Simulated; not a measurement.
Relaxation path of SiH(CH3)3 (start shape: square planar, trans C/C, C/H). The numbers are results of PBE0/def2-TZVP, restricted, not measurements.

```xyz
14

Si     0.5336     0.0000     0.0000
H      2.0284     0.0000     0.0000
C      0.5336     1.9684     0.0000
H      0.5336     2.3323    -1.0275
H     -0.3562     2.3323     0.5137
H      1.4234     2.3323     0.5137
C     -1.4348     0.0000     0.0000
H     -1.7987     0.0000    -1.0275
H     -1.7987    -0.8898     0.5137
H     -1.7987     0.8898     0.5137
C      0.5336    -1.9684     0.0000
H      0.5336    -2.3323     1.0275
H     -0.3562    -2.3323    -0.5137
H      1.4234    -2.3323    -0.5137
```
Charge 0, spin multiplicity 1.

Energy above the end point at the optimiser's evaluations (trial steps that it rejected included):

(evaluation, kcal/mol): (1, 88.15); (3, 80.45); (5, 60.78); (6, 51.02); (8, 33.89); (10, 19.47); (12, 7.53); (14, 0.99); (16, 0.03); (17, 0.04); (19, 0.01); (21, 0.00)

Distances along the way (Å):

| evaluation | Si1–C11 | Si1–C3 | Si1–C7 |
|---|---|---|---|
| 1 | 1.97 | 1.97 | 1.97 |
| 5 | 1.91 | 1.93 | 1.92 |
| 9 | 1.90 | 1.91 | 1.89 |
| 13 | 1.87 | 1.88 | 1.87 |
| 17 | 1.87 | 1.87 | 1.87 |
| 21 | 1.87 | 1.87 | 1.87 |

Outcome: the intended bonds are there, in a shape that is tetrahedral; minimum (C3v).
